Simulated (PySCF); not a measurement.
```xyz
23

Ti    -0.0335    -0.0688    -0.2912
N     -1.7499    -0.7748    -0.5033
C     -2.6551    -1.3919     0.4458
C     -2.2117    -0.7458    -1.8830
H     -3.6358    -0.8583     0.4760
H     -2.8649    -2.4547     0.1757
H     -2.2097    -1.3687     1.4592
H     -2.4116    -1.7730    -2.2705
H     -3.1486    -0.1482    -1.9942
H     -1.4367    -0.2955    -2.5424
N     -0.0209     1.7527    -0.7601
C     -1.0416     2.6329    -1.2840
C      1.3014     2.3450    -0.6433
H     -1.1687     3.5372    -0.6403
H     -0.7928     2.9955    -2.3113
H     -2.0177     2.1109    -1.3283
H      1.7253     2.6332    -1.6358
H      1.2873     3.2567     0.0024
H      2.0065     1.6282    -0.1648
S      1.3552    -1.3393    -1.6626
H      2.3890    -0.4483    -1.6162
S      0.6488    -0.2480     1.9341
H      0.2170     1.0229     2.1880
```

Charge 0, multiplicity 1.

**Question.** Give the Mulliken and meta-Löwdin atomic charges from PySCF 2.14.0 with TPSSh-D3(BJ)/def2-TZVP // BP86-D3(BJ)/def2-SVP.

**Answer.** 
```
atom  Mulliken (e)  meta-Löwdin (e)
----  ------------  ---------------
Ti1           0.81             1.05
N2           -0.40            -0.35
C3           -0.27            -0.21
C4           -0.26            -0.21
H5            0.12             0.10
H6            0.12             0.10
H7            0.15             0.13
H8            0.13             0.11
H9            0.12             0.10
H10           0.16             0.12
N11          -0.35            -0.37
C12          -0.28            -0.20
C13          -0.26            -0.21
H14           0.12             0.10
H15           0.12             0.10
H16           0.14             0.11
H17           0.12             0.10
H18           0.12             0.10
H19           0.17             0.11
S20          -0.44            -0.48
H21           0.16             0.09
S22          -0.45            -0.47
H23           0.16             0.10
```
